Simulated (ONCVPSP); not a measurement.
Debugging a pseudopotential input (Es, ONCVPSP 4.0.1)

Command:

```bash
oncvpspr.x < Es.dat > Es.out
```

Input:

```
# ATOM AND REFERENCE CONFIGURATION
# atsym  z   nc   nv     iexc    psfile
  Es 99.00   14    3        4      upf
#
#   n    l    f
    1    0    2.00
    2    0    2.00
    2    1    6.00
    3    0    2.00
    3    1    6.00
    3    2   10.00
    4    0    2.00
    4    1    6.00
    4    2   10.00
    4    3   14.00
    5    0    2.00
    5    1    6.00
    5    2   10.00
    5    3   10.00
    6    0    2.00
    6    1    6.00
    6    2    1.00
#
# PSEUDOPOTENTIAL AND OPTIMIZATION
# lmax
    2
#
#   l,   rc,      ep,       ncon, nbas, qcut
    0    1.50    0.00    3    7    3.40
    1    1.70    0.00    4    7    4.70
    2    2.75    0.00    5   10    5.10
#
# LOCAL POTENTIAL
# lloc, lpopt,  rc(5),   dvloc0
    4    5    1.00    0.00
#
# VANDERBILT-KLEINMAN-BYLANDER PROJECTORs
# l, nproj, debl
    0    2    1.80
    1    2    2.80
    2    3    3.70
#
# MODEL CORE CHARGE
# icmod, fcfact, rcfact
    0    0.00    0.00
#
# LOG DERIVATIVE ANALYSIS
# epsh1, epsh2, depsh
    5.00   -4.00    0.02
#
# OUTPUT GRID
# rlmax, drl
    6.00    0.01
#
# TEST CONFIGURATIONS
# ncnf
    4
# nvcnf
#   n    l    f
    4
    6    0    2.00
    6    1    6.00
    6    2    1.00
    7    0    2.00
#
    4
    6    0    2.00
    6    1    6.00
    6    2    1.00
    7    0    1.00
#
    3
    6    0    2.00
    6    1    6.00
    6    2    0.00
#
    4
    6    0    2.00
    6    1    6.00
    6    2    1.00
    7    0    1.50
#
```

This is an input that runs to its end, with one change: epsh1 and epsh2 swapped. The unchanged file is no sound one. Note: ghosts flagged at negative energy: s at -252.0 eV, p3/2 at -92.8 eV, p1/2 at -13.2 eV; GHOST(+) flagged for d5/2 at 165.1 eV, d3/2 at 180.2 eV. A true bound ghost makes a file unfit for plane-wave use.

Question: How does the run end?

Answer: The program refuses the input: "test_data: must have epsh2 > epsh1".

```
ONCVPSP  (Optimized Norm-Conservinng Vanderbilt PSeudopotential)
relativistic version 4.0.1

test_data: must have epsh2 > epsh1
ERROR: test_data found   1 ERROR; stopping
```
